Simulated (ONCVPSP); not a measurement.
## Scattering properties, ONCV potential for I (Z = 53)

```json
{
  "Element": "I",
  "Generator": "ONCVPSP 4.0.1",
  "Type": "optimised norm-conserving Vanderbilt (ONCV)",
  "Functional": "PW91",
  "Relativity": "scalar-relativistic",
  "Frozen core": "[Kr]",
  "Valence charge": "17",
  "Reference configuration": "4d10 5s2 5p5",
  "Partial waves": "5s: rc 1.60 bohr, ncon 5, nbas 9, qcut 4.6 1/bohr, 2 projectors, debl 2.4 Ha; 5p: rc 1.55 bohr, ncon 3, nbas 6, qcut 5.4 1/bohr, 2 projectors, debl 2 Ha; 4d: rc 1.05 bohr, ncon 4, nbas 8, qcut 14.4 1/bohr, local",
  "Local potential": "the d channel",
  "Core correction": "Teter function, fcfact 4.5, rcfact 1.35"
}
```

The phase is arctan(r·R′/R) of the radial function R(r), unwrapped; energies in Ha, scanned from -3 to 5 Ha. A pole is an energy at which the radial function vanishes at the test radius. The pseudo phase is shifted by a multiple of π to meet the all-electron one at the reference energy, and phase errors are pseudo minus all-electron; the curves can meet again beyond the range given. Levels narrower than the energy grid can be missing from the lists of poles.

| channel | radius (bohr) | reference energy (Ha) | poles, all-electron | poles, pseudo | unbroken range about the reference energy with phases within 0.05 rad | phase error 1 Ha above the reference energy (rad) |
| --- | --- | --- | --- | --- | --- | --- |
| s | 1.62 | -0.64 | 3.38 | 3.38 | the whole range | +0.000 |
| p | 1.57 | -0.26 | none | -2.98 | above -2.4 | +0.000 |
| d | 1.07 | -1.85 | 1.38 | 1.35 | the whole range | -0.000 |

Note: ghosts flagged at negative energy: s at -145.9 eV, p at -83.3 eV; GHOST(+) flagged for s at 318.9 eV. A true bound ghost makes a file unfit for plane-wave use.

Phases in the d channel:

```csv
E (Ha),all-electron,pseudo
-2.98,-0.634,-0.636
-2.76,-0.771,-0.772
-2.54,-0.887,-0.888
-2.32,-0.986,-0.986
-2.10,-1.069,-1.069
-1.88,-1.138,-1.138
-1.66,-1.198,-1.198
-1.44,-1.248,-1.248
-1.22,-1.293,-1.293
-1.00,-1.331,-1.331
-0.78,-1.365,-1.365
-0.56,-1.395,-1.395
-0.34,-1.422,-1.423
-0.12,-1.447,-1.447
0.10,-1.469,-1.470
0.32,-1.490,-1.491
0.54,-1.509,-1.510
0.76,-1.526,-1.528
0.98,-1.543,-1.545
1.20,-1.559,-1.561
1.42,-1.574,-1.576
1.64,-1.588,-1.590
1.86,-1.602,-1.605
2.08,-1.615,-1.618
2.30,-1.629,-1.632
2.52,-1.641,-1.645
2.74,-1.654,-1.658
2.96,-1.667,-1.671
3.18,-1.679,-1.684
3.40,-1.692,-1.697
3.62,-1.705,-1.711
3.84,-1.718,-1.724
4.06,-1.731,-1.738
4.28,-1.745,-1.753
4.50,-1.759,-1.768
4.72,-1.774,-1.784
4.94,-1.789,-1.801
```

Cost: the ONCVPSP run behind this took 5.3 s (wall time) on one thread (processor not recorded).
